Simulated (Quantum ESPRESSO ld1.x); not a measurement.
All-electron atom: Md in [Rn] 5f12 7s1 7p2 (not the ground configuration). All-electron calculation, Dirac Kohn-Sham, PBEsol, spin-unpolarised, spherical densities, point nucleus; open shells fill j = l - 1/2 first. Program: ld1.x of Quantum ESPRESSO 7.5.

Normalised radial functions P(r) = r R(r) (large component), r in bohr:

```
   r/bohr * 6p1/2, o 7s1/2, + 7p3/2 (the largest magnitude, 1.02, reaches the edge; | marks zero, & curves that meet)
 0.001875                             +&
 0.003104                             +&
 0.005097                             +o*
  0.00837                             +o *
  0.01385                             o+   *
  0.02275                           o |+   *
  0.03736                           o |+*
  0.06185                        *    +o
   0.1016                       *   + | o
   0.1668                           o |+     *
   0.2761                           o | + *
   0.4533               *          +  |    o
   0.7444                         o   +      *
    1.232                        o    |    +                     *
    2.024                             +          o *
    3.323                  +          | *             o
    5.501                 +           *      o
    9.033                        +    *o
    14.83                            +&
```

6p1/2: eigenvalue -44.705 eV, 4 radial nodes at r = 0.0442, 0.132, 0.305, 0.674 bohr, <r> = 1.35 bohr, 90 % of the charge inside 1.95 bohr. 7s1/2: eigenvalue -6.614 eV, 6 radial nodes at r = 0.0128, 0.0542, 0.140, 0.304, 0.633, 1.45 bohr, <r> = 3.39 bohr, 90 % of the charge inside 4.96 bohr. 7p3/2 (empty): eigenvalue -1.798 eV, 5 radial nodes at r = 0.0554, 0.155, 0.348, 0.760, 1.98 bohr, <r> = 5.33 bohr, 90 % of the charge inside 7.94 bohr.

Time and hardware: the run behind this took 1.9 s on one thread (processor not recorded).
